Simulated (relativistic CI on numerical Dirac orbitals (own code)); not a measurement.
**Energy levels of Rg101+**

Calculated at this level of theory: Dirac-Coulomb-Breit CI, KLI orbitals optimised for each configuration, model QED (radiative potential, 1s self-energy scaled to tabulated hydrogen-like ionisation energies up to Z = 110 and extrapolated), unscaled Slater integrals (own radial code, finite nucleus).

Configurations in the expansion (outside the closed core 1s2): 2s2.2p6, 2s2.2p5.3s, 2s2.2p5.3p, 2s2.2p5.3d, 2s.2p6.3s, 2s2.2p5.4s, 2s.2p6.3p, 2s2.2p5.4p, 2s2.2p4.3s2, 2s2.2p5.4d, 2s2.2p5.4f, 2s.2p6.3d, 2s2.2p4.3s.3p, 2s2.2p4.3s.3d, 2s2.2p4.3p2, 2s2.2p4.3p.3d. Levels of other configurations are missing.

```tsv
No.	Configuration	Term	J	E (10³ cm⁻¹)	%	Next component (%)	Lifetime (s)
1	2s2.2p6	1S	0	0	100		
2	2s2.2p5.3s	3P°	2	144965	100		5.27e-12
3	2s2.2p5.3s	1P°	1	145100	67	33 3P°	7.47e-16
4	2s2.2p5.3p	3D	2	147233	50	33 1D	1.05e-13
5	2s2.2p5.3p	3P	1	147254	50	30 3S	3.53e-13
6	2s2.2p5.3p	3D	3	171121	100		7.68e-15
7	2s2.2p5.3p	1P	1	171142	56	37 3S	7.72e-15
8	2s2.2p5.3p	3P	2	171329	67	33 1D	6.93e-15
9	2s2.2p5.3p	1S	0	172184	66	34 3P	6.82e-15
10	2s2.2p5.3d	3P°	0	173300	100		1.04e-14
11	2s2.2p5.3d	3F°	3	173339	53	40 1F°	1.04e-14
12	2s2.2p5.3d	3P°	1	173405	57	38 3D°	7.67e-16
13	2s2.2p5.3d	3D°	2	173506	54	19 1D°	1.02e-14
14	2s2.2p5.3d	3F°	4	177763	100		4.45e-13
15	2s2.2p5.3d	1D°	2	177889	47	42 3P°	1.63e-13
16	2s2.2p5.3d	3D°	3	178015	71	27 1F°	4.27e-13
17	2s2.2p5.3d	1P°	1	178355	61	26 3P°	6.59e-17
18	2s2.2p5.4s	3P°	2	220991	100		1.60e-15
19	2s2.2p5.4s	1P°	1	221035	67	33 3P°	9.05e-16
20	2s2.2p5.4p	3D	2	221893	50	33 1D	1.32e-15
21	2s2.2p5.4p	3P	1	221902	50	30 3S	1.31e-15
22	2s2.2p5.3s	3P°	0	229382	100		9.56e-14
23	2s2.2p5.3s	3P°	1	229389	67	33 1P°	2.85e-15
24	2s2.2p5.3p	3D	1	231452	72	22 1P	6.38e-14
25	2s2.2p5.4p	3D	3	231639	100		5.31e-15
26	2s2.2p5.4p	1P	1	231647	54	36 3S	4.87e-15
27	2s2.2p5.4p	3P	2	231718	67	33 1D	5.18e-15
28	2s2.2p5.4p	1S	0	231743	50	24 3P	6.90e-15
29	2s2.2p5.4d	3P°	0	232464	100		1.63e-15
30	2s2.2p5.4d	3F°	3	232477	53	40 1F°	1.68e-15
31	2s2.2p5.4d	3P°	1	232501	57	38 3D°	9.77e-16
32	2s2.2p5.4d	3D°	2	232538	54	20 1D°	1.69e-15
33	2s2.2p5.3p	3P	0	232674	48	26 1S	2.89e-14
34	2s2.2p5.4d	3F°	4	234391	100		1.33e-15
35	2s2.2p5.4d	1D°	2	234438	47	42 3P°	1.33e-15
36	2s2.2p5.4d	3D°	3	234486	71	27 1F°	1.33e-15
37	2s2.2p5.4d	1P°	1	234608	61	27 3P°	1.71e-16
38	2s2.2p5.4f	3G	4	234790	53	43 1G	6.11e-16
39	2s2.2p5.4f	3D	1	234802	100		6.15e-16
40	2s2.2p5.4f	3F	2	234830	50	41 3D	6.08e-16
41	2s2.2p5.4f	3F	3	234843	50	23 1F	6.12e-16
42	2s2.2p5.4f	3G	5	235651	100		6.58e-16
43	2s2.2p5.4f	1D	2	235684	58	36 3D	6.24e-16
44	2s2.2p5.4f	1F	3	235692	43	41 3D	6.60e-16
45	2s2.2p5.4f	3F	4	235703	72	23 1G	6.59e-16
```

Energies count from the lowest computed level; ° marks odd parity; lifetimes are radiative, by E1, M1, E2, M2 decay to levels of this space only.

The mean weight of the leading LS term, summed over parents, in these 45 levels is 69 %, and that of the leading jj configuration (from the same eigenvectors) 99 %, so jj coupling describes them better and the LS labels are nominal.

At this charge energies of transitions that change n are usually good to better than 1 %, and those within a shell (Δn = 0) to a few per cent.

LS names give the leading component of a level, which can be under half, so a name can repeat, a term be missing and a line seem to break the LS rules.

The calculation behind this needed 1.1 s of wall time on one thread (processor not recorded).
